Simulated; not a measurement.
Input (PBE-QIDH/def2-TZVPD):

Input:
```yaml
crystal:
  periodic: [false, false, false]
  atoms:
    - {symbol: O, position_ang: [1.45095573, -0.26773759, 0.00950262]}
    - {symbol: Si, position_ang: [0.00068057, 0.30200535, 0.00469886]}
    - {symbol: O, position_ang: [-1.45214674, -0.26077178, -0.01772562]}
basis:
  gaussian:
    orbitals: def2-TZVPD
hamiltonian:
  xc: {name: PBE-QIDH}
total_charge: -1
magnetization: {spin_polarized: true, initial_magnetization: 1}
correlation: {electrons: outside_noble_gas}
```

End of the output:

```
WARN dft: RAYON_NUM_THREADS=1 ignored (pool sized by the plan → 1); use --threads N
Functional definition: PBE-QIDH
integrals: 0.10 GiB planned
754 factors; integrals over basis functions are off by at most 9.7e-4 eV
mean field: 0.53 GiB planned
mean field evaluation 1: about -11957.3163 eV, gradient 1.9e1 eV
mean field evaluation 2: about -11957.3235 eV, gradient 1.9e1 eV
mean field evaluation 4: about -11958.9198 eV, gradient 2.0e0 eV
mean field evaluation 8: about -11958.9700 eV, gradient 1.6e-1 eV
mean field evaluation 16: about -11958.9709 eV, gradient 7.3e-4 eV
mean field -11958.97094232 eV, -439.4840760485 hartree, gradient 6.6e-6 eV, S^2 0.759637; 0 other end points of the search recorded, 0 dependent functions left out
7 core orbitals not correlated
reference -11958.97095511 eV, -439.4840765188 hartree; 9, 8 occupied and 107, 108 virtual orbitals, 754 factors
second order -18.45694689 eV of doubles, -0.00000000 eV of singles
Total energy: -11965.12327074 eV, -439.7101699480 hartree
```
